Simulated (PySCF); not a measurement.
PySCF input:

```python
from pyscf import gto, scf, dft

mol = gto.M(
    atom='''
    In   -0.00000000    0.00000000   -0.00000000
    H     0.72485163   -0.48871366    1.49348754
    H    -0.38147619    1.66585159   -0.27234235
    H    -0.34337544   -1.17713793   -1.22114519
    ''',
    basis='def2-tzvpd',
    ecp='def2-tzvp',
    charge=0,
    spin=0,
    verbose=4,
)

mf = scf.RHF(mol).density_fit(auxbasis='def2-universal-jkfit')
mf.conv_tol = 1e-9
mf.max_cycle = 100
mf.max_memory = 1500
mf.kernel()
if not mf.converged:
    mf = mf.newton()
    mf.kernel(mf.make_rdm1())
mf.analyze()
```

Q: Which total energy does the run end on?

A: -190.91375 Eh (HF/def2-TZVPD).
